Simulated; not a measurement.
All-electron atom: At2+ in [Hg] 6p3. All-electron calculation, scalar-relativistic Kohn-Sham, PBE, spin-polarised, spherical densities, point nucleus; open shells are filled with parallel spins first (spin-orbit coupling, left out, can overturn this in heavy ions). Program: a radial shooting solver on a logarithmic mesh with Libxc functionals.

Normalised radial functions P(r) = r R(r), r in bohr:

| r | 5p up | 5d down | 6s down |
|---|---|---|---|
| 0.001459 | 0.0065 | 0.0000 | 0.0572 |
| 0.001685 | 0.0083 | 0.0001 | 0.0625 |
| 0.001961 | 0.0106 | 0.0001 | 0.0684 |
| 0.002283 | 0.0135 | 0.0001 | 0.0744 |
| 0.002658 | 0.0172 | 0.0002 | 0.0804 |
| 0.00307 | 0.0217 | 0.0003 | 0.0859 |
| 0.003574 | 0.0276 | 0.0004 | 0.0914 |
| 0.004161 | 0.0350 | 0.0007 | 0.0961 |
| 0.004844 | 0.0443 | 0.0010 | 0.0997 |
| 0.005594 | 0.0552 | 0.0014 | 0.1016 |
| 0.006512 | 0.0694 | 0.0022 | 0.1014 |
| 0.007581 | 0.0866 | 0.0032 | 0.0984 |
| 0.008826 | 0.1073 | 0.0048 | 0.0918 |
| 0.01019 | 0.1305 | 0.0069 | 0.0815 |
| 0.01187 | 0.1588 | 0.0101 | 0.0659 |
| 0.01381 | 0.1908 | 0.0148 | 0.0448 |
| 0.01608 | 0.2257 | 0.0215 | 0.0183 |
| 0.01872 | 0.2619 | 0.0309 | -0.0131 |
| 0.02162 | 0.2950 | 0.0431 | -0.0462 |
| 0.02517 | 0.3248 | 0.0606 | -0.0823 |
| 0.0293 | 0.3441 | 0.0839 | -0.1159 |
| 0.03411 | 0.3462 | 0.1140 | -0.1420 |
| 0.0394 | 0.3256 | 0.1496 | -0.1546 |
| 0.04586 | 0.2732 | 0.1944 | -0.1495 |
| 0.05339 | 0.1848 | 0.2452 | -0.1208 |
| 0.06216 | 0.0605 | 0.2983 | -0.0673 |
| 0.07178 | -0.0831 | 0.3449 | 0.0029 |
| 0.08357 | -0.2443 | 0.3807 | 0.0873 |
| 0.09729 | -0.3870 | 0.3908 | 0.1650 |
| 0.1133 | -0.4745 | 0.3616 | 0.2135 |
| 0.1308 | -0.4733 | 0.2873 | 0.2132 |
| 0.1523 | -0.3602 | 0.1556 | 0.1520 |
| 0.1773 | -0.1345 | -0.0233 | 0.0334 |
| 0.2064 | 0.1649 | -0.2263 | -0.1153 |
| 0.2383 | 0.4492 | -0.4060 | -0.2415 |
| 0.2775 | 0.6597 | -0.5373 | -0.3087 |
| 0.323 | 0.6950 | -0.5650 | -0.2702 |
| 0.376 | 0.5139 | -0.4624 | -0.1214 |
| 0.4378 | 0.1407 | -0.2323 | 0.0988 |
| 0.5056 | -0.3118 | 0.0721 | 0.3070 |
| 0.5886 | -0.7774 | 0.4279 | 0.4472 |
| 0.6852 | -1.1174 | 0.7514 | 0.4449 |
| 0.7977 | -1.2603 | 0.9818 | 0.2829 |
| 0.9212 | -1.2074 | 1.0808 | 0.0143 |
| 1.072 | -1.0039 | 1.0561 | -0.3185 |
| 1.248 | -0.7311 | 0.9253 | -0.6164 |
| 1.453 | -0.4678 | 0.7331 | -0.8108 |
| 1.679 | -0.2711 | 0.5371 | -0.8711 |
| 1.954 | -0.1329 | 0.3508 | -0.8127 |
| 2.275 | -0.0557 | 0.2061 | -0.6671 |
| 2.648 | -0.0195 | 0.1079 | -0.4847 |
| 3.058 | -0.0060 | 0.0518 | -0.3189 |
| 3.561 | -0.0014 | 0.0206 | -0.1794 |
| 4.145 | -0.0002 | 0.0069 | -0.0867 |
| 4.826 | 0.0000 | 0.0019 | -0.0353 |
| 5.573 | 0.0000 | 0.0004 | -0.0127 |
| 6.488 | 0.0000 | 0.0001 | -0.0035 |
| 7.553 | 0.0000 | 0.0000 | -0.0007 |

5p up: eigenvalue -135.91 eV, 3 radial nodes at r = 0.0662, 0.190, 0.459 bohr, <r> = 0.895 bohr, 90 % of the charge inside 1.28 bohr. 5d down: eigenvalue -58.267 eV, 2 radial nodes at r = 0.174, 0.490 bohr, <r> = 1.11 bohr, 90 % of the charge inside 1.65 bohr. 6s down: eigenvalue -35.984 eV, 5 radial nodes at r = 0.0176, 0.0714, 0.184, 0.410, 0.927 bohr, <r> = 1.87 bohr, 90 % of the charge inside 2.69 bohr.

The calculation behind this needed 0.32 s on one thread (processor not recorded).
